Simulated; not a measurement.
# Molecular dynamics of H₁₂OSi₅

Input file:

```yaml
crystal:
  periodic: [false, false, false]
  atoms:
    - { symbol: Si, position_ang: [-0.022403, -0.140417, 0.021118] }
    - { symbol: O, position_ang: [0.077875, -0.408767, 1.721257] }
    - { symbol: Si, position_ang: [-1.34037, -0.335196, 2.657859] }
    - { symbol: H, position_ang: [-2.359604, -1.265607, 2.208819] }
    - { symbol: H, position_ang: [-0.954172, -0.669039, 4.009455] }
    - { symbol: H, position_ang: [-1.926499, 0.992692, 2.643547] }
    - { symbol: Si, position_ang: [2.151503, -0.0115, -0.637454] }
    - { symbol: H, position_ang: [2.878307, -1.222685, -0.330339] }
    - { symbol: H, position_ang: [2.230248, 0.191406, -2.066935] }
    - { symbol: H, position_ang: [2.841018, 1.090855, -0.005558] }
    - { symbol: Si, position_ang: [-1.090183, 1.805258, -0.523488] }
    - { symbol: H, position_ang: [-2.517915, 1.728084, -0.309746] }
    - { symbol: H, position_ang: [-0.593702, 2.929597, 0.237319] }
    - { symbol: H, position_ang: [-0.880542, 2.100808, -1.922968] }
    - { symbol: Si, position_ang: [-1.04445, -1.887961, -1.04726] }
    - { symbol: H, position_ang: [-1.708974, -2.773899, -0.11807] }
    - { symbol: H, position_ang: [-2.041641, -1.422934, -1.985698] }
    - { symbol: H, position_ang: [-0.092096, -2.681296, -1.791358] }
basis:
  gaussian: { orbitals: STO-3G }
hamiltonian:
  xc: b3lyp
md:
  timestep: 4.0
  n_steps: 40
  ensemble: nve
  temperature: 300.0
  initial_velocities: maxwell_boltzmann
  seed: 865708
```

Command:

```bash
$ dft run input.yaml --threads 1 --pin off --max-ram 2048MiB --backend cpu --events-out ev --progress --plain --runs-dir out
```

It starts from a relaxed structure.

Output, in part (warnings, step lines):

```
WARN: mean field -41068.78106650 eV, -1509.2498667742 hartree, gradient 2.5e-6 eV, S^2 0.000000; 0 other end points of the search recorded, 0 dependent functions left out; starts or descents were cut at the limit of passes or no minimum was shown, so a lower state may exist
md step     0: t =     0.00 fs  T =   300.0 K  F+E_penalty+E_count = -41148.18399200 eV  E_kin = 0.620448 eV  conserved = -41147.56354401 eV  (22 SCF iters)
md step     1: t =     4.00 fs  T =   248.2 K  F+E_penalty+E_count = -41147.56220228 eV  E_kin = 0.513245 eV  conserved = -41147.04895707 eV  (23 SCF iters)
md step     2: t =     8.00 fs  T =   199.5 K  F+E_penalty+E_count = -41146.08420742 eV  E_kin = 0.412592 eV  conserved = -41145.67161524 eV  (25 SCF iters)
md step     3: t =    12.00 fs  T =   182.5 K  F+E_penalty+E_count = -41144.44903285 eV  E_kin = 0.377349 eV  conserved = -41144.07168349 eV  (24 SCF iters)
md step     4: t =    16.00 fs  T =   691.9 K  F+E_penalty+E_count = -41146.61739581 eV  E_kin = 1.430909 eV  conserved = -41145.18648665 eV  (24 SCF iters)
md step     5: t =    20.00 fs  T =  8779.9 K  F+E_penalty+E_count = -41138.15240100 eV  E_kin = 18.158230 eV  conserved = -41119.99417075 eV  (24 SCF iters)
md step     6: t =    24.00 fs  T = 43952.7 K  F+E_penalty+E_count = -41125.45333640 eV  E_kin = 90.901139 eV  conserved = -41034.55219785 eV  (81 SCF iters)
md step     7: t =    28.00 fs  T = 42154.8 K  F+E_penalty+E_count = -41120.41215908 eV  E_kin = 87.182870 eV  conserved = -41033.22928920 eV  (115 SCF iters)
md step     8: t =    32.00 fs  T = 42529.5 K  F+E_penalty+E_count = -41122.50515318 eV  E_kin = 87.957864 eV  conserved = -41034.54728692 eV  (864 SCF iters)
md step     9: t =    36.00 fs  T = 54318.8 K  F+E_penalty+E_count = -41111.27228268 eV  E_kin = 112.339937 eV  conserved = -40998.93234386 eV  (134 SCF iters)
md step    10: t =    40.00 fs  T = 106938.9 K  F+E_penalty+E_count = -41105.10394759 eV  E_kin = 221.166853 eV  conserved = -40883.93709264 eV  (330 SCF iters)
md step    11: t =    44.00 fs  T = 105986.3 K  F+E_penalty+E_count = -41105.01051181 eV  E_kin = 219.196712 eV  conserved = -40885.81379728 eV  (266 SCF iters)
md step    12: t =    48.00 fs  T = 106444.6 K  F+E_penalty+E_count = -41104.18045388 eV  E_kin = 220.144416 eV  conserved = -40884.03603526 eV  (186 SCF iters)
md step    13: t =    52.00 fs  T = 107478.1 K  F+E_penalty+E_count = -41100.42612984 eV  E_kin = 222.281839 eV  conserved = -40878.14428867 eV  (395 SCF iters)
md step    14: t =    56.00 fs  T = 106521.6 K  F+E_penalty+E_count = -41098.89516614 eV  E_kin = 220.303769 eV  conserved = -40878.59139456 eV  (527 SCF iters)
md step    15: t =    60.00 fs  T = 106381.9 K  F+E_penalty+E_count = -41097.95171931 eV  E_kin = 220.014696 eV  conserved = -40877.93702082 eV  (780 SCF iters)
md step    16: t =    64.00 fs  T = 106341.5 K  F+E_penalty+E_count = -41095.77929818 eV  E_kin = 219.931293 eV  conserved = -40875.84800249 eV  (466 SCF iters)
md step    17: t =    68.00 fs  T = 106502.4 K  F+E_penalty+E_count = -41095.30434711 eV  E_kin = 220.263979 eV  conserved = -40875.04036537 eV  (624 SCF iters)
md step    18: t =    72.00 fs  T = 108699.9 K  F+E_penalty+E_count = -41100.04563184 eV  E_kin = 224.808739 eV  conserved = -40875.23689088 eV  (643 SCF iters)
md step    19: t =    76.00 fs  T = 232013.1 K  F+E_penalty+E_count = -41060.13133135 eV  E_kin = 479.840257 eV  conserved = -40580.29107219 eV  (429 SCF iters)
md step    20: t =    80.00 fs  T = 684200.0 K  F+E_penalty+E_count = -41083.59951867 eV  E_kin = 1415.035098 eV  conserved = -39668.56441824 eV  (1675 SCF iters)
md step    21: t =    84.00 fs  T = 684137.8 K  F+E_penalty+E_count = -41083.22668020 eV  E_kin = 1414.906441 eV  conserved = -39668.32023700 eV  (937 SCF iters)
md step    22: t =    88.00 fs  T = 684120.0 K  F+E_penalty+E_count = -41082.07812702 eV  E_kin = 1414.869674 eV  conserved = -39667.20845064 eV  (882 SCF iters)
md step    23: t =    92.00 fs  T = 684501.5 K  F+E_penalty+E_count = -41080.27373110 eV  E_kin = 1415.658614 eV  conserved = -39664.61511519 eV  (710 SCF iters)
md step    24: t =    96.00 fs  T = 684004.4 K  F+E_penalty+E_count = -41077.45539445 eV  E_kin = 1414.630428 eV  conserved = -39662.82496441 eV  (597 SCF iters)
md step    25: t =   100.00 fs  T = 685397.8 K  F+E_penalty+E_count = -41075.12128656 eV  E_kin = 1417.512243 eV  conserved = -39657.60904127 eV  (639 SCF iters)
md step    26: t =   104.00 fs  T = 685722.0 K  F+E_penalty+E_count = -41076.00813286 eV  E_kin = 1418.182854 eV  conserved = -39657.82527682 eV  (580 SCF iters)
md step    27: t =   108.00 fs  T = 687077.2 K  F+E_penalty+E_count = -41079.70941127 eV  E_kin = 1420.985553 eV  conserved = -39658.72385584 eV  (552 SCF iters)
md step    28: t =   112.00 fs  T = 708830.7 K  F+E_penalty+E_count = -41073.40623895 eV  E_kin = 1465.975369 eV  conserved = -39607.43086769 eV  (606 SCF iters)
md step    29: t =   116.00 fs  T = 1611399.3 K  F+E_penalty+E_count = -41008.51696584 eV  E_kin = 3332.631485 eV  conserved = -37675.88547862 eV  (1387 SCF iters)
md step    30: t =   120.00 fs  T = 4209583.6 K  F+E_penalty+E_count = -41068.78106650 eV  E_kin = 8706.092268 eV  conserved = -32362.68879612 eV  (1183 SCF iters)
Error: SIGTERM received: run cancelled behind 1223 evaluations of the mean field
```

The calculation hadn't finished when its time ran out. The conserved energy changed by up to 490000 meV per atom, so the integration failed: the time step of 4 fs is too long for the fastest motions that this run met, and the later frames carry no physical meaning.

Parted: Si1–O2 1.72 → 2.29 Å, Si1–Si7 2.28 → 6.87 Å, Si1–Si11 2.29 → 3.01 Å, Si1–Si15 2.29 → 4.36 Å, Si3–H4 1.45 → 40.69 Å, Si3–H5 1.44 → 17.79 Å. Joined: Si11–Si15 3.73 → 2.42 Å. It ends as H + H + H + H + H + H + H + H + H + H + H + HSi + OSi + Si + Si2. Pairs count as bonded within 1.25 times the sum of covalent radii (0.12 Å more for H–H).

Last frame:

```xyz
18
Properties=species:S:1:pos:R:3
Si 0.600 -1.550 0.850
O -0.184 -0.892 2.902
Si -0.701 0.214 3.728
H -37.820 -0.799 -12.915
H -5.132 -16.849 1.375
H -70.246 64.438 23.247
Si 3.220 -3.903 6.751
H -5.191 101.986 -146.383
H 1.874 38.571 -88.598
H 2.540 -4.395 5.518
Si 1.608 0.705 -0.868
H -28.694 -0.934 -7.041
H -36.852 6.290 26.501
H 22.366 10.596 -24.152
Si 0.504 0.474 -3.010
H -40.284 -72.025 86.561
H -43.810 11.671 -30.413
H 57.015 -34.635 -46.368
```

The run took 19 min on 1 thread of Arm Neoverse V1, on a shared host, peak memory 0.25 GiB.
